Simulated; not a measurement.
Input (HF/aug-cc-pVQZ):

Input:
```yaml
crystal:
  periodic: [false, false, false]
  atoms:
    - {symbol: C, position_ang: [-0.00000000, -0.00000000, -1.28727137]}
    - {symbol: C, position_ang: [0.00000000, 0.00000000, 0.00000000]}
    - {symbol: C, position_ang: [0.00000000, 0.00000000, 1.28727137]}
basis:
  gaussian:
    orbitals: aug-cc-pVQZ
hamiltonian:
  xc: hf
magnetization: {spin_polarized: true, initial_magnetization: 2}
```

End of the output:

```
WARN dft: RAYON_NUM_THREADS=1 ignored (pool sized by the plan → 1); use --threads N
Functional definition: HF
integrals: 0.08 GiB planned
771 factors; their error is unknown
mean field: 0.85 GiB planned
mean field evaluation 1: about -3080.8951 eV, gradient 1.5e1 eV
mean field evaluation 2: about -3082.3659 eV, gradient 7.8e0 eV
mean field evaluation 4: about -3083.0391 eV, gradient 1.6e0 eV
mean field evaluation 8: about -3083.1189 eV, gradient 8.7e-2 eV
mean field evaluation 16: about -3083.1355 eV, gradient 2.0e-3 eV
mean field evaluation 32: about -3084.8135 eV, gradient 1.6e-5 eV
mean field evaluation 64: about -3083.1355 eV, gradient 1.4e-3 eV
mean field evaluation 96: about -3083.1355 eV, gradient 2.7e-4 eV
mean field evaluation 128: about -3084.8106 eV, gradient 1.6e-1 eV
mean field evaluation 160: about -3084.3643 eV, gradient 1.5e0 eV
mean field evaluation 192: about -3084.8134 eV, gradient 1.6e-1 eV
mean field evaluation 224: about -3082.9981 eV, gradient 5.6e0 eV
mean field evaluation 256: about -3083.4332 eV, gradient 1.7e0 eV
mean field evaluation 288: about -3083.8975 eV, gradient 3.1e0 eV
mean field -3084.81542686 eV, -113.3648759740 hartree, gradient 1.2e-5 eV, S^2 2.676699; 9 other end points of the search recorded, 0 dependent functions left out
reference -3084.81542686 eV, -113.3648759740 hartree; 10, 8 occupied and 230, 232 virtual orbitals, 771 factors
Total energy: -3084.81542686 eV, -113.3648759740 hartree
```

The determinant is spin-contaminated: <S^2> is 2.68 against 2.00 for a pure state.
